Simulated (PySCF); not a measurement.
Intended: C3H3 (1-propynyl), doublet, at a GFN2-xTB geometry, M06/6-31G in PySCF.

PySCF was given this input:
```python
from pyscf import gto, scf, dft

mol = gto.M(
    atom='''
C     0.001759   -0.000791    0.334463
C     0.008043   -0.003618    1.529031
C    -0.005905    0.002656   -1.122681
H     0.039968    1.030221   -1.479448
H     0.857477   -0.551204   -1.487490
H    -0.920825   -0.468500   -1.477940
''',
    basis='6-31g',
    charge=0,
    spin=1,
    verbose=5,
)

mf = dft.UKS(mol)
mf.func = 'm06'
mf.kernel()
```

What the program printed (banner, timings and long lists left out):

```
PySCF version 2.14.0

[INPUT] verbose = 5
[INPUT] max_memory = 4000
[INPUT] num. atoms = 6
[INPUT] num. electrons = 21
[INPUT] charge = 0
[INPUT] spin (= nelec alpha-beta = 2S) = 1
[INPUT] symmetry False subgroup None
[INPUT] Mole.unit = angstrom
[INPUT] Symbol           X                Y                Z      unit          X                Y                Z       unit  Magmom
[...]
[INPUT] ---------------- BASIS SET ----------------
[INPUT] l, kappa, [nprim/nctr], expnt,             c_1 c_2 ...
[INPUT] H
[...]
                                2.8253937         0.23472695
                                0.6401217         0.81375733
[...]
[INPUT] C
[...]
                                457.36951         0.0140373
                                103.94869         0.0688426
                                29.210155         0.2321844
                                9.286663          0.4679413
                                3.163927          0.362312
[...]
                                1.8812885         -0.1608542
                                0.5442493         1.1434564
[...]
                                1.8812885         0.316424
                                0.5442493         0.7443083
[...]
nuclear repulsion = 53.4043267377129
number of shells = 21
number of NR pGTOs = 78
number of NR cGTOs = 33
basis = 6-31g
ecp = {}

******** <class 'pyscf.dft.uks.UKS'> ********
method = UKS
initial guess = minao
damping factor = 0
level_shift factor = 0
DIIS = <class 'pyscf.scf.diis.CDIIS'>
diis_start_cycle = 1
diis_space = 8
diis_damp = 0
SCF conv_tol = 1e-09
SCF conv_tol_grad = None
SCF max_cycles = 50
direct_scf = True
direct_scf_tol = 1e-13
number electrons alpha = 11  beta = 10
XC library pyscf.dft.libxc version 7.1.2
    S. Lehtola, C. Steigemann, M. J. T. Oliveira, and M. A. L. Marques,  SoftwareX 7, 1–5 (2018)
XC functionals = LDA,VWN
    P. A. M. Dirac,  Math. Proc. Cambridge Philos. Soc. 26, 376 (1930)
    F. Bloch,  Z. Phys. 57, 545 (1929)
    S. H. Vosko, L. Wilk, and M. Nusair,  Can. J. Phys. 58, 1200 (1980)
radial grids:
    Treutler-Ahlrichs [JCP 102, 346 (1995); DOI:10.1063/1.469408] (M4) radial grids

becke partition: Becke, JCP 88, 2547 (1988); DOI:10.1063/1.454033
pruning grids: <function nwchem_prune>
grids dens level: 3
symmetrized grids: False
atomic radii adjust function: <function treutler_atomic_radii_adjust>
small_rho_cutoff = 0
<class 'pyscf.dft.uks.UKS'> does not have attributes  func
Set gradient conv threshold to 3.16228e-05
[...]
cycle= 10 E= -114.796028050004  delta_E= -6.01e-09  |g|= 2.71e-05  |ddm|= 0.000167
  alpha mo_energy =
[-9.82393267 -9.79774226 -9.79231809 -0.71547802 -0.64578184 -0.42581602
 -0.39517347 -0.39517294 -0.31688116 -0.2524619  -0.25246175  0.01896907
  0.01896928  0.08152088  0.14321975  0.14322019  0.18281024  0.32456368
  0.40322318  0.47272965  0.47273018  0.57323629  0.57323811  0.59658722
  0.66158949  0.66159078  0.77813621  0.87339429  0.87980246  0.87980371
  1.01134832  1.22611571  1.44113778]
  beta  mo_energy =
[-9.8037303  -9.79725505 -9.7920461  -0.7115741  -0.63319958 -0.42223268
 -0.39546904 -0.3954685  -0.2343804  -0.23438032 -0.21454843  0.0399291
  0.0399293   0.08131149  0.14606932  0.14606972  0.18367058  0.35227946
  0.42021992  0.48257022  0.48257094  0.58556291  0.5855645   0.64525478
  0.66885109  0.66885227  0.78279594  0.87923338  0.87923457  0.88117044
  1.02203798  1.24400717  1.44227741]
multiplicity <S^2> = 0.76771993  2S+1 = 2.0176421
nelec by numeric integration = [11.00000145 10.00000162]
E1 = -260.10864546435016  E2 = 91.90829067609815  Ecoul = 108.08049645931573  Exc = -16.172205783217574
cycle= 11 E= -114.796028050539  delta_E= -5.35e-10  |g|= 3.36e-06  |ddm|= 7.23e-05
  alpha mo_energy =
[-9.82393133 -9.79774182 -9.79231741 -0.71547767 -0.64578121 -0.42581577
 -0.39517317 -0.39517265 -0.31688084 -0.25246157 -0.25246146  0.01896919
  0.01896943  0.08152113  0.14321993  0.14322041  0.18281053  0.32456382
  0.40322343  0.47272982  0.47273035  0.57323651  0.57323833  0.59658738
  0.6615897   0.66159095  0.77813632  0.87339475  0.87980281  0.87980402
  1.01134851  1.22611618  1.44113805]
  beta  mo_energy =
[-9.80372891 -9.79725463 -9.79204552 -0.71157389 -0.63319893 -0.42223248
 -0.39546876 -0.39546824 -0.2343801  -0.23437999 -0.21454803  0.03992925
  0.03992952  0.08131172  0.14606948  0.14606991  0.18367081  0.35227962
  0.42022014  0.4825704   0.48257112  0.5855632   0.58556478  0.64525504
  0.66885126  0.66885244  0.78279605  0.87923371  0.87923489  0.88117089
  1.02203819  1.2440076   1.44227769]
multiplicity <S^2> = 0.76772012  2S+1 = 2.0176423
nelec by numeric integration = [11.00000145 10.00000162]
E1 = -260.1086408268626  E2 = 91.90828603860724  Ecoul = 108.08049090623597  Exc = -16.17220486762872
Extra cycle  E= -114.796028050542  delta_E= -3.35e-12  |g|= 3.33e-06  |ddm|= 3.22e-05
converged SCF energy = -114.796028050542  <S^2> = 0.76772012  2S+1 = 2.0176423
```

Question: Why isn't this the intended calculation, and what should change?

Answer: The functional was set on a name that is no attribute, so the default LDA ran. The run ends without an error, but with the wrong result: -114.79603 Eh against -115.78695 Eh for the correct input (621.8 kcal/mol). Signs: functional in use LDA,VWN in place of m06; the line "does not have attributes  func". <S^2> (0.77 against 0.75) is no sign of the mistake, as the two runs also end in different electronic states: LDA in the σ radical, with degenerate π levels, and M06 in a π radical, with those levels split. Mend: mf.xc.
```diff
 mf = dft.UKS(mol)
-mf.func = 'm06'
+mf.xc = 'm06'
 mf.kernel()
```
